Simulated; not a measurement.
A geometry optimisation was started from the structure below. Os(O)4 (intended: SMILES [O]=[Os](=[O])(=[O])=[O]), every atom displaced at random, sigma 0.40 A.

```xyz
5

Os     0.2031    -0.5459    -0.5644
O      1.6806     0.8695    -0.5668
O      0.9319     0.1313     0.8061
O     -1.2952    -1.5855    -0.5485
O     -1.5204     1.1305     0.8736
```
Charge 0, spin multiplicity 1.

Problem. Where does a relaxation with PBE-D3(BJ)/def2-TZVP with def2 ECPs, restricted take it?

Solution. After 13 energy evaluations the energy has fallen by 9.45 eV and it rearranges. Against the start: Newly counted as bonds: Os1–O5 (2.80 → 1.70 Å), O2–O3 (1.73 → 1.43 Å). The end point (C2v): minimum.

Final geometry:
Bonds (Å): Os1–O2 1.910, Os1–O3 1.910, Os1–O4 1.699, Os1–O5 1.699, O2–O3 1.433; angles (°): O2–Os1–O3 44.1, O2–Os1–O4 118.9, O2–Os1–O5 118.9, O3–Os1–O4 118.9, O3–Os1–O5 118.9, O4–Os1–O5 117.1, Os1–O2–O3 68.0, Os1–O3–O2 68.0.

Another start of this set ends 2.68 eV lower at this level (the intended structure, SMILES [O]=[Os](=[O])(=[O])=[O]; Td). Spin–orbit coupling is left out, which matters for heavy atoms. Bonds are judged by distance (1.2 times the sum of covalent radii, 1.32 for bridging hydrogen, 1.5 where pieces are held stiffly; atoms across a flat four-ring of two O, N, S or halogen bridges, and doubly bridged s-block atoms, are not joined).
